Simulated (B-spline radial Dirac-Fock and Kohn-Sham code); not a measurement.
Ionisation of each subshell: Rf⁸⁵⁺

System: the Rf⁸⁵⁺ ion, configuration 1s2 2s2 2p6 3s2 3p6 3d1 (predicted ground configuration); nuclear rms radius 5.9532 fm (A = 267).

Calculated with a radial B-spline solver, using Dirac-Fock energy differences between relaxed states, corrected for Breit and QED terms. Correlation and solid-state effects are left out. Energies are counted from the vacuum level.

All terms are in eV, carry their sign (relaxation lowers the binding energy) and add up to the binding energy; ⟨r⟩ is the mean radius of the orbital in the initial state.

```csv
subshell,−ε (Koopmans),relaxation,Breit,QED,binding energy,⟨r⟩ (bohr)
K,166081.5,-49.41,-745.11,-400.71,164886.3,0.011
L1,38996.3,-11.64,-98.46,-73.57,38812.7,0.046
L2,38070.6,-16.15,-160.35,-11.53,?,0.036
L3,30770.1,-10.51,-72.70,-11.24,30675.7,0.048
M1,15166.4,-1.52,-24.15,-19.03,15121.7,0.116
M2,14785.2,-2.05,-39.19,-3.85,14740.1,0.107
M3,12834.6,-1.30,-17.73,-3.90,12811.7,0.125
"M4,5",12197.5,-1.69,-10.88,0.12,12185.1,0.111
```

Task: Which binding energy belongs in the row of L2?

Result: 37882.6 eV, the sum of the terms in that row (to rounding).

For the deepest level, K (1s), the Breit terms make up -0.452 % of the binding energy, QED -0.243 % and orbital relaxation -0.030 %.

Going to the tabulated ground configuration of the next ion removes an electron from M4,5 (3d), computed at 12185.1 eV. NIST lists 12410 ± 220 eV as the ionisation energy of this species (theoretical), +224.91 eV from the computed value. Where a p, d or f shell is open in either ion the computed value averages over both j values and all terms, while the table refers to the lowest levels; that difference holds spin-orbit splitting (largest in heavy or highly charged ions), term energies where several electrons share open shells, and correlation, and it can reach 10 % or more.
